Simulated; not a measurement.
Cu(CNMe)Cl (C2H3ClCuN). Total charge 0; triplet. Geometry r2SCAN-D4/def2-SVP, that of the neutral singlet; atoms count from 1.

Cartesian coordinates in Å:
```
Cu 0.4556 -0.0869 -2.6167
C 0.1493 -0.0285 -0.8584
N -0.0523 0.0098 0.2985
C -0.2933 0.0560 1.6843
H 0.6553 -0.0343 2.2351
H -0.9571 -0.7709 1.9794
H -0.7717 1.0104 1.9521
Cl 0.8142 -0.1557 -4.6742
```

At PBE0-D4/def2-TZVP a singlet of charge 0 lies 4.29 eV below the triplet at the same geometry.

**Question.** Estimate the Mulliken populations from the PBE0/def2-TZVP orbitals of the program.

**Answer.** 
```
atom  charge (e)  spin (α − β)  d electrons
 Cu1        0.66          1.10         9.31
  C2       -0.57          0.59            –
  N3        0.02          0.23            –
  C4       -0.26         -0.03            –
  H5        0.16          0.00            –
  H6        0.14          0.03            –
  H7        0.14          0.03            –
 Cl8       -0.30          0.05            –
```
Mulliken values depend strongly on the basis.

**Question.** Where does the spin sit?

**Answer.** Summed by element: Cu 1.10, C 0.55, N 0.23, H 0.06, Cl 0.05, of 2 unpaired in all. Largest on single atoms: Cu1 1.10, C2 0.59, N3 0.23.

**Question.** And the Mayer bond orders between heavy atoms (over 0.3)?

**Answer.** Cu1–C2 1.00 (1.79 Å); Cu1–Cl8 1.06 (2.09 Å); C2–N3 2.04 (1.17 Å); N3–C4 0.97 (1.41 Å).
